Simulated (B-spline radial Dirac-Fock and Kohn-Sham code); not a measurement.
# Np⁶⁷⁺: scattering cross sections and density moments

System: neptunium as Np⁶⁷⁺, 1s2 2s2 2p6 3s2 3p6 3d8.

Method: Dirac-Fock orbitals of the configuration average with a finite nucleus. Computed with a radial atomic solver.

```
Sum of ⟨r⟩                          : 2.628 bohr
Sum of ⟨r²⟩                         : 0.3735 bohr²
Sum of ⟨1/r⟩                        : 627.88 per bohr
Langevin diamagnetic susceptibility : -0.296 × 10⁻⁶ cm³/mol
Lamb shielding (α²/3)Σ⟨1/r⟩         : 11150 ppm
```

Coherent scattering is the Thomson cross section weighted by f₀², without anomalous dispersion; incoherent scattering is Klein-Nishina weighted by S. The Lamb formula is the non-relativistic shielding expression. Electron correlation is left out. A dash stands where the photon energy is too low for the approximation behind that column; near and below the binding energies the other columns are rough too.

| hν (keV) | coherent (b) | incoherent (b) | incoherent per electron (b) |
| --- | --- | --- | --- |
| 2 | 448.5 | – | – |
| 5 | 442.1 | – | – |
| 10 | 420.4 | – | – |
| 17.4793 | 369.5 | – | – |
| 30 | 270.3 | – | – |
| 50 | 156.8 | 5.052 | 0.194 |
| 100 | 60.91 | 7.492 | 0.288 |
| 500 | 3.971 | 6.889 | 0.265 |

Incoherent scattering overtakes coherent scattering between 100 and 500 keV.
